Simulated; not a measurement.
Effect of the nuclear size on neutral darmstadtium, [Rn] 5f14 6d9 7s1. Calculated with a radial shooting solver on a logarithmic mesh with Libxc functionals: Dirac Kohn-Sham, exchange-only LDA, spin-unpolarised, spherical densities, finite nucleus; open shells are shared between the two j in proportion to 2j + 1; Fermi nuclear charge, rms radius 6.05 fm. The rms radius is varied about that value; shifts are against it.

rms radius (fm)	total energy shift (eV)	density at nucleus (e/bohr^3)	1s1/2 shift (meV)	2s1/2 shift (meV)	6s1/2 shift (meV)	6p1/2 shift (meV)	7s1/2 shift (meV)	6d5/2 shift (meV)	7p1/2 (empty) shift (meV)
5.4046	-443	3.208e+07	-159000	-33100	-159	-21.3	-16.1	2.90	-0.496
5.8525	-137	2.991e+07	-49400	-10300	-49.4	-6.61	-4.98	0.900	-0.154
6.0522	0	2.903e+07	0.000	0.000	0.000	0.000	0.000	0.000	0.000
6.4093	247	2.76e+07	88800	18400	88.7	11.9	8.95	-1.62	0.279
6.9782	643	2.559e+07	232000	48000	231	31.2	23.3	-4.22	0.730

Slopes of the eigenvalues against <r^2> in GHz/fm^2, as finite differences over the two radii next to the reference (eigenvalue slopes, not the field-shift constants of lines): 1s1/2 4890000, 2s1/2 1020000, 6s1/2 4890, 6p1/2 657, 7s1/2 493, 6d5/2 -89.2, 7p1/2 (empty) 15.3.

Run times: 5 timed runs behind this needed 0.21 s of wall time each, on one thread (processor not recorded).
